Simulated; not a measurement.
One composition, many first guesses: [GaCl(OH)]+. Multiplicity 1 throughout.

Method: PBE/def2-TZVP, restricted as run. Shapes and angles refer to Cl–Ga–O; Ga–O–H is bent in every start, so even the linear one has only Cs symmetry.

```
      start  first stationary point         final structure  point group  ΔE (kcal/mol)
-  --------  ----------------------  ----------------------  -----------  -------------
A  bent 120                 minimum  same bonds, bent, 172°           Cs            0.0
B   bent 90                 minimum  same bonds, bent, 172°           Cs            0.0
C  bent 150                 minimum  same bonds, bent, 172°           Cs            0.0
D    linear                 minimum  same bonds, bent, 172°           Cs            0.0
```

ΔE is the electronic energy of the final structure above the lowest one found. Bonds are judged by distance (1.2 times the sum of covalent radii, 1.32 for bridging hydrogen, 1.5 where pieces are held stiffly; atoms across a flat four-ring of two O, N, S or halogen bridges, and doubly bridged s-block atoms, are not joined). A few starts can't show that the lowest structure is among them.
